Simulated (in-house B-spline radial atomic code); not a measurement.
**Ionising Ac VI (Ac5+) with different functionals**

Computed with a B-spline radial code for spherical atoms: four-component Dirac-Coulomb Hamiltonian, Fermi nucleus of rms radius 5.66974 fm, spin-restricted, spherical fractional occupations for the functionals, and exact exchange of hybrids averaged over the configuration. The ionisation energy is the difference of two self-consistent energies, [Xe] 4f14 5d10 6s2 6p4 → [Xe] 4f14 5d10 6s2 6p3, without Breit or QED terms; ε is the level of the shell that loses the electron (mean over j). The electron is taken from both j subshells in proportion to 2j + 1, so the result is a j average, not the step between ground levels.

```json
{"method": "B3LYP", "rung": "global hybrid", "ΔSCF (eV)": "70.84", "-ε(6p) (eV)": "66.07"}
{"method": "PBE0", "rung": "global hybrid", "ΔSCF (eV)": "70.80", "-ε(6p) (eV)": "66.38"}
{"method": "wB97X", "rung": "range-separated hybrid", "ΔSCF (eV)": "70.56", "-ε(6p) (eV)": "68.73"}
{"method": "LC-wPBE", "rung": "range-separated hybrid", "ΔSCF (eV)": "70.83", "-ε(6p) (eV)": "69.34"}
```

Q: Among the functionals, which spreads more, the ΔSCF values or the orbital energies?

A: The orbital energies: ΔSCF values span about 0.28 eV and the orbital energies 3.27 eV; here energy differences depend much less on the functional than eigenvalues do.

Q: How do they compare with the NIST value?

A: NIST lists 67 eV ± 2 (tabulated theory, ground level to ground level). Errors run from +3.56 to +3.84 eV; all lie within about twice that uncertainty, so the table can't rank the methods.

Cost: 4 timed runs behind this took 4.5 to 18 s of wall time each, on one thread (processor not recorded).
